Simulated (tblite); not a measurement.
Record of a relaxation.

Compound: C3H13Ge2NSi.
SMILES with atom numbers: `[CH2:1]=[C:2]([CH3:3])[Si@@H:4]([NH2:5])[GeH2:6][GeH3:7]` (hydrogens: H8, H9 on C1; H10, H11, H12 on C3; H13 on Si4; H14, H15 on N5; H16, H17 on Ge6; H18, H19, H20 on Ge7)

Computed with GFN2-xTB (tblite), gas phase: L-BFGS steps from a force-field or distance-geometry start until the largest atomic force falls under 0.01 eV/Å. 4 of its 192 geometries are shown.

Step 0: E = -585.3347 eV, largest atomic force 1.754 eV/Å
```
atom  x, y, z in Å  |  force x, y, z in eV/Å
C1     -0.674   -0.366   -1.915    0.531   0.311   0.763
C2     -1.388    0.018   -0.857   -0.007  -0.384  -1.360
C3     -2.869   -0.103   -0.943   -0.522   1.010   0.917
Si4    -0.563    0.651    0.672    0.396  -0.605   1.309
N5     -0.518   -0.719    1.849   -0.519  -0.095  -1.673
Ge6     1.550    1.322    0.035    0.187  -0.052  -0.009
Ge7     3.133   -0.402    0.537    0.137   0.173   0.031
H8     -1.128   -0.732   -2.822    0.231  -0.059   0.024
H9      0.415   -0.273   -1.815   -0.470  -0.349  -0.615
H10    -3.297    0.319    0.016    0.070  -0.678  -1.122
H11    -3.197    0.548   -1.784   -0.181  -0.812   0.541
H12    -3.112   -1.166   -1.062   -0.396   0.556  -0.098
H13    -1.244    1.786    1.266   -0.355   0.037   0.211
H14    -1.362   -1.297    1.616    1.097   0.482   0.668
H15     0.308   -1.311    1.644   -0.736   0.385   0.384
H16     1.892    2.670    0.702    0.124  -0.313  -0.390
H17     1.562    1.494   -1.500    0.241   0.396   0.453
H18     2.425   -1.690    1.106    0.537   0.546  -0.192
H19     4.168    0.136    1.563   -0.261  -0.555  -0.347
H20     3.893   -0.873   -0.722   -0.104   0.006   0.505
```

Step 64: E = -586.0490 eV, largest atomic force 0.041 eV/Å
```
atom  x, y, z in Å  |  force x, y, z in eV/Å
C1     -0.779   -0.417   -2.058   -0.002  -0.001   0.009
C2     -1.482   -0.023   -1.005   -0.002  -0.005   0.002
C3     -2.984   -0.086   -1.015   -0.009  -0.003  -0.006
Si4    -0.632    0.589    0.579    0.003  -0.003   0.016
N5     -0.501   -0.583    1.841   -0.016  -0.011  -0.012
Ge6     1.580    1.234    0.133    0.010  -0.019   0.003
Ge7     3.308   -0.372    0.502   -0.023  -0.001  -0.008
H8     -1.239   -0.791   -2.960    0.000   0.002  -0.004
H9      0.302   -0.378   -2.063    0.012  -0.002  -0.006
H10    -3.400    0.313   -0.094   -0.004   0.002  -0.005
H11    -3.382    0.488   -1.851   -0.014  -0.004  -0.003
H12    -3.325   -1.115   -1.128    0.008  -0.004   0.000
H13    -1.446    1.666    1.156    0.004  -0.002   0.005
H14    -1.330   -1.033    2.196    0.029   0.026  -0.014
H15     0.257   -1.248    1.807   -0.017   0.014   0.003
H16     1.980    2.434    0.963    0.008   0.018   0.013
H17     1.813    1.803   -1.254   -0.010  -0.009   0.005
H18     2.798   -1.685    1.052    0.017   0.011   0.001
H19     4.365    0.027    1.490    0.013  -0.012   0.021
H20     4.093   -0.810   -0.704   -0.006   0.004  -0.021
```

Step 127: E = -586.0960 eV, largest atomic force 0.061 eV/Å
```
atom  x, y, z in Å  |  force x, y, z in eV/Å
C1     -0.607   -0.222   -2.054    0.021   0.021  -0.029
C2     -1.380   -0.005   -1.000   -0.007  -0.024   0.029
C3     -2.838   -0.350   -1.022   -0.017  -0.033   0.048
Si4    -0.690    0.700    0.625   -0.014  -0.010   0.018
N5     -0.807   -0.333    2.003    0.004   0.020  -0.041
Ge6     1.586    1.207    0.366    0.010   0.028  -0.039
Ge7     3.236   -0.512    0.195   -0.022   0.012   0.026
H8     -0.985   -0.638   -2.977    0.004   0.016  -0.005
H9      0.447    0.021   -2.047    0.007  -0.028   0.008
H10    -3.432    0.479   -0.640    0.024  -0.008  -0.027
H11    -3.179   -0.602   -2.026    0.023   0.009   0.042
H12    -3.017   -1.206   -0.370   -0.025   0.014  -0.011
H13    -1.482    1.887    0.978   -0.025  -0.003   0.006
H14    -1.692   -0.737    2.263   -0.005   0.030  -0.013
H15    -0.062   -0.977    2.218    0.018  -0.007  -0.035
H16     2.075    2.142    1.454    0.002  -0.025   0.012
H17     1.826    2.097   -0.840   -0.005  -0.006   0.021
H18     2.752   -1.879    0.613   -0.005   0.007  -0.016
H19     4.465   -0.316    1.035    0.025   0.001   0.017
H20     3.779   -0.744   -1.187   -0.014  -0.014  -0.011
```

Step 191: E = -586.1080 eV, largest atomic force 0.008 eV/Å
```
atom  x, y, z in Å  |  force x, y, z in eV/Å
C1     -0.543   -0.240   -2.032    0.000   0.003   0.004
C2     -1.335   -0.025   -0.992    0.001  -0.007  -0.001
C3     -2.786   -0.398   -1.020   -0.004   0.003  -0.004
Si4    -0.692    0.741    0.624   -0.002   0.005  -0.004
N5     -0.778   -0.289    2.007   -0.001   0.005   0.000
Ge6     1.582    1.275    0.412    0.006   0.000  -0.002
Ge7     3.145   -0.506    0.130   -0.001  -0.002  -0.006
H8     -0.894   -0.685   -2.952    0.002  -0.001   0.006
H9      0.506    0.027   -2.013    0.003  -0.001   0.002
H10    -3.398    0.479   -0.818   -0.007  -0.003  -0.002
H11    -3.076   -0.818   -1.981    0.004   0.003   0.004
H12    -2.998   -1.130   -0.241    0.004   0.004  -0.004
H13    -1.538    1.890    0.972   -0.001  -0.001   0.002
H14    -1.674   -0.618    2.329    0.000  -0.003   0.001
H15    -0.087   -1.015    2.117    0.001  -0.002   0.005
H16     2.083    2.084    1.590   -0.002  -0.007  -0.002
H17     1.863    2.256   -0.709   -0.003  -0.001   0.000
H18     2.594   -1.848    0.548    0.001  -0.002   0.001
H19     4.432   -0.410    0.902    0.000   0.003  -0.002
H20     3.589   -0.757   -1.285   -0.002   0.003   0.003
```

**Question.** Summarise the path.

**Answer.** The energy falls by 74.61 kJ/mol from step 0 to step 191; nine tenths of that is first reached at step 30. It rises by more than 0.2 meV at steps 102, 105, 108 and 111. The largest force goes from 1.754 to 0.008 eV/Å. Among the bonds Si4–N5 changes most, from 1.806 to 1.726 Å; the atoms move by 0.711 Å rms after alignment.

**Question.** Follow the three bonds and two angles with the largest change from start to end.

**Answer.** 
```tsv
step	E above end (kJ/mol)	largest force (eV/Å)	Si4–N5 (Å)	Ge7–H18 (Å)	C2–Si4 (Å)	Si4–N5–H14 (°)	Si4–N5–H15 (°)
0	74.61	1.754	1.806	1.575	1.849	104.7	108.9
8	21.08	0.432	1.744	1.501	1.888	116.1	118.0
17	12.34	0.143	1.733	1.512	1.902	119.3	118.3
25	8.78	0.144	1.728	1.513	1.897	117.3	120.4
33	6.63	0.110	1.728	1.508	1.897	120.0	118.8
42	6.21	0.041	1.726	1.512	1.899	120.7	118.5
50	6.03	0.036	1.725	1.510	1.900	120.1	119.3
58	5.81	0.036	1.726	1.510	1.899	120.2	119.0
66	5.66	0.029	1.727	1.510	1.899	119.8	118.8
75	5.56	0.017	1.727	1.510	1.900	119.7	118.8
83	5.50	0.013	1.727	1.510	1.900	119.6	118.6
91	5.47	0.023	1.726	1.510	1.900	119.7	118.8
100	5.12	0.086	1.727	1.512	1.898	118.9	119.0
108	5.02	0.567	1.728	1.509	1.901	118.5	117.6
116	2.89	0.077	1.725	1.510	1.899	120.3	118.9
125	1.32	0.113	1.725	1.510	1.900	120.5	120.3
133	0.73	0.077	1.724	1.509	1.898	120.0	120.7
141	0.45	0.040	1.725	1.508	1.899	119.6	119.6
149	0.30	0.032	1.726	1.508	1.899	119.5	119.5
158	0.18	0.023	1.726	1.509	1.899	120.0	119.1
166	0.11	0.011	1.726	1.509	1.900	119.6	118.9
174	0.07	0.013	1.726	1.509	1.899	119.6	119.0
183	0.02	0.013	1.726	1.509	1.900	119.7	119.0
191	0.00	0.008	1.726	1.509	1.900	119.7	118.9
```

What follows is the cost of the whole relaxation. Time: 3.2 s of wall time. Hardware: Arm Neoverse N1, one thread, no GPU, shared host.
